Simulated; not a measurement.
The numbers below are computed, except where a source is named.
Species: U+. Configuration: [Rn] 5f3 7s1.5 6d0.5 (fractional occupations, a model configuration).

Code: a radial shooting solver on a logarithmic mesh with Libxc functionals. Model: scalar-relativistic Kohn-Sham, BLYP, spin-polarised, spherical densities, finite nucleus; open shells are filled with parallel spins first (spin-orbit coupling, left out, can overturn this in heavy ions); Fermi nuclear charge, rms radius 5.8571 fm.

Energy parts (hartree):
part                       energy
total                 -27962.4823
kinetic                32839.2189
electron-nucleus      -70717.1292
Hartree                10388.1432
exchange-correlation    -472.7152

Orbitals (lengths in bohr, moments of r in powers of bohr; <r^-3> diverges for s and p1/2; r(max) is where P^2 peaks; r(90%) holds 90 % of the orbital's charge):
orbital  occ.  eigenvalue (hartree)      <r^2>    r(max)  <r^-3>  r(90%)
1s up       1             -4260.555  0.0002620  0.008131       -  0.0253
1s down     1             -4260.555  0.0002620  0.008131       -  0.0253
2s up       1             -796.9277   0.003913   0.04832       -  0.0896
2s down     1             -796.9272   0.003913   0.04832       -  0.0896
2p up       3             -662.6714   0.003496   0.04127   47500  0.0874
2p down     3             -662.6709   0.003496   0.04127   47500  0.0874
3s up       1             -201.3971    0.02506    0.1367       -   0.217
3s down     1             -201.3875    0.02506    0.1367       -   0.217
3p up       3             -164.1032    0.02685    0.1395   11520   0.228
3p down     3             -164.0932    0.02685    0.1395   11520   0.228
3d up       5             -131.6120    0.02236    0.1140    1281   0.214
3d down     5             -131.6042    0.02236    0.1140    1281   0.214
4s up       1             -51.48287     0.1157    0.3045       -   0.458
4s down     1             -51.47616     0.1157    0.3045       -   0.458
4p up       3             -39.29204     0.1351    0.3254    3028   0.498
4p down     3             -39.28638     0.1351    0.3254    3027   0.498
4d up       5             -26.98214     0.1475    0.3285   306.7   0.530
4d down     5             -26.97597     0.1475    0.3285   306.7   0.529
4f up       7             -13.93422     0.1473    0.2854   68.45   0.550
4f down     7             -13.92465     0.1472    0.2855   68.45   0.550
5s up       1             -11.63133     0.4980    0.6334       -   0.942
5s down     1             -11.59840     0.4968    0.6329       -   0.941
5p up       3              -7.86611     0.6342    0.7039   713.8    1.07
5p down     3              -7.82226     0.6321    0.7031   717.5    1.07
5d up       5              -3.89434     0.8881    0.7971   58.64    1.29
5d down     5              -3.83862     0.8845    0.7956   59.08    1.28
5f up       3              -0.38320      2.650     1.063   5.502    2.38
5f down     0              -0.32289      2.797     1.061   5.413    2.45
6s up       1              -2.02059      2.408     1.348       -    2.08
6s down     1              -1.95775      2.425     1.349       -    2.09
6p up       3              -1.11225      3.676     1.609   116.3    2.61
6p down     3              -1.05931      3.732     1.614   113.7    2.63
6d up     0.5              -0.31282      9.718     2.331   4.533    4.41
6d down     0              -0.28051      10.49     2.373   4.147    4.61
7s up       1              -0.35958      15.24     3.289       -    5.30
7s down   0.5              -0.33650      16.04     3.343       -    5.45

The highest occupied level is 6d up at -8.512 eV. The configuration is held as typed, so some empty levels lie below it. The electron density at the nucleus is 6.769e+06 e/bohr^3 (large components only).

Run on one thread of a shared host, so times are rough (AMD EPYC 7R43 64-Core Processor): 0.32 s of CPU time, 0.32 s wall, 15 iterations on 2398 mesh points.
